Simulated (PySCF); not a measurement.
**Computed NMR parameters against published values**

Geometry (Å), atoms numbered from 1 in this order:
```xyz
30

C    -1.936   -2.799   -1.902
Si   -1.130   -1.677   -0.638
C    -2.009   -1.779    1.011
Se    1.033   -2.420   -0.437
Si    2.059   -0.484    0.262
C     2.586    0.529   -1.220
C     3.531   -1.036    1.280
Se    0.776    0.750    1.716
Si   -0.732    1.721    0.281
C    -0.051    3.321   -0.414
C    -2.264    2.044    1.310
Se   -1.227    0.430   -1.549
H    -2.998   -2.535   -2.022
H    -1.438   -2.717   -2.879
H    -1.872   -3.847   -1.567
H    -1.493   -1.171    1.769
H    -3.051   -1.437    0.915
H    -2.005   -2.826    1.351
H     3.085    1.455   -0.895
H     3.287   -0.063   -1.829
H     1.717    0.781   -1.845
H     4.183   -1.687    0.675
H     4.115   -0.163    1.610
H     3.205   -1.600    2.165
H     0.178    4.016    0.408
H     0.871    3.143   -0.985
H    -0.789    3.795   -1.081
H    -2.019    2.686    2.171
H    -3.022    2.553    0.695
H    -2.695    1.105    1.687
```

Measured values that the calculation should reproduce: δ 77Se Se4/Se8/Se12 -244.0; δ 29Si Si2/Si5/Si9 15.2 ppm (measured; solution; U. Herzog, Habilitationsschrift, TU Bergakademie Freiberg, 2002/2003).

- NMR shieldings at PBE0/pcSseg-1/GIAO
- structure optimised with PBE0-D3(BJ)/def2-SVP
- program: PySCF 2.14.0 with density-fitted response routines
- rapidly exchanging positions averaged, no solvent model, non-relativistic Hamiltonian, one conformer

Problem. Set the calculated values beside the experiment.

Solution. 
Reference values: measured (solution; U. Herzog, Habilitationsschrift, TU Bergakademie Freiberg, 2002/2003).
```tsv
atoms	quantity	reference	computed	computed, scaled
Se4/Se8/Se12	δ 77Se vs Me2Se	-244.0	-309.7	-255.4
Si2/Si5/Si9	δ 29Si vs TMS	15.2	44.4	21.3
```

Computed shifts are σ(ref) − σ with the named reference compound (TMS for H and C) calculated as an isolated molecule at the same level. The measured values may be among those fitted. Shieldings were converted by a linear fit to measured shifts: 29Si: δ = 270.31 − 0.810σ (rms 11.3 ppm, 110 shifts, 21.5 ppm with the 4 outliers that the fit left out vs TMS, solution or neat liquid); 77Se: δ = 1606.32 − 0.895σ (rms 45.9 ppm, 29 shifts vs Me2Se, solution or neat liquid). Occasional misses reach two or three times the rms, and more in compound classes unlike the fitted ones.

Relativistic effects, spin–orbit coupling among them, are left out; they matter for Se and for the light atoms bonded to it.

Timing: the PBE0/pcSseg-1 NMR shielding run behind this (30 atoms in its input) took 2 min of wall time on 2 threads of Intel Xeon Gold 6455B, with a peak memory of 3.3 GiB. The host was shared with other jobs.
